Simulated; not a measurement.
The arsenic ion As+, 32 electrons, occupied as [Ar] 3d10 4s2 4p2.

Method: Dirac Kohn-Sham, AM05, spin-unpolarised, spherical densities, finite nucleus; open shells fill j = l - 1/2 first; Fermi nuclear charge, rms radius 4.0968 fm; computed with a radial shooting solver on a logarithmic mesh with Libxc functionals.

Energy parts (eV):
total: -61435.328
kinetic: 62803.815
electron-nucleus: -148083.225
Hartree: 26034.857
exchange-correlation: -2190.775

Orbitals (lengths in bohr, moments of r in powers of bohr; r(max) is where P^2 peaks):
[
 {"orbital": "1s1/2", "occ.": "2", "eigenvalue (eV)": "-11706.11", "r(max)": "0.02977", "small-component weight": "1.42e-02"},
 {"orbital": "2s1/2", "occ.": "2", "eigenvalue (eV)": "-1493.478", "r(max)": "0.1704", "small-component weight": "2.78e-03"},
 {"orbital": "2p1/2", "occ.": "2", "eigenvalue (eV)": "-1336.157", "r(max)": "0.1343", "small-component weight": "2.77e-03"},
 {"orbital": "2p3/2", "occ.": "4", "eigenvalue (eV)": "-1299.683", "r(max)": "0.1373", "small-component weight": "2.71e-03"},
 {"orbital": "3s1/2", "occ.": "2", "eigenvalue (eV)": "-199.1486", "r(max)": "0.5223", "small-component weight": "6.48e-04"},
 {"orbital": "3p1/2", "occ.": "2", "eigenvalue (eV)": "-146.3021", "r(max)": "0.5156", "small-component weight": "5.98e-04"},
 {"orbital": "3p3/2", "occ.": "4", "eigenvalue (eV)": "-141.2757", "r(max)": "0.5242", "small-component weight": "5.82e-04"},
 {"orbital": "3d3/2", "occ.": "4", "eigenvalue (eV)": "-50.7023", "r(max)": "0.4741", "small-component weight": "4.56e-04"},
 {"orbital": "3d5/2", "occ.": "6", "eigenvalue (eV)": "-49.9717", "r(max)": "0.4770", "small-component weight": "4.52e-04"},
 {"orbital": "4s1/2", "occ.": "2", "eigenvalue (eV)": "-23.2258", "r(max)": "1.596", "small-component weight": "8.60e-05"},
 {"orbital": "4p1/2", "occ.": "2", "eigenvalue (eV)": "-13.4564", "r(max)": "1.881", "small-component weight": "5.83e-05"},
 {"orbital": "4p3/2", "occ.": "0", "eigenvalue (eV)": "-13.1182", "r(max)": "1.913", "small-component weight": "5.66e-05"}
]

The highest occupied level is 4p1/2 at -13.456 eV. Summed over all electrons, <r^2> = 29.80 bohr^2, which gives a Langevin (diamagnetic) susceptibility term of -23.6 x 10^-6 cm^3/mol. For comparison, the ionisation energy in NIST's Atomic Spectra Database is 18.589 eV (measured). In exact Kohn-Sham theory the highest level is minus the ionisation energy, but local and semilocal functionals leave it too shallow, through self-interaction and a potential that decays too fast; potentials with the right tail come closer. The electron density at the nucleus is 3.542e+04 e/bohr^3.

Beside tabulated values, note that spin-unpolarised runs miss the spin-polarisation part of the exchange energy of open shells.

The run behind this took 0.12 s on one thread (processor not recorded).
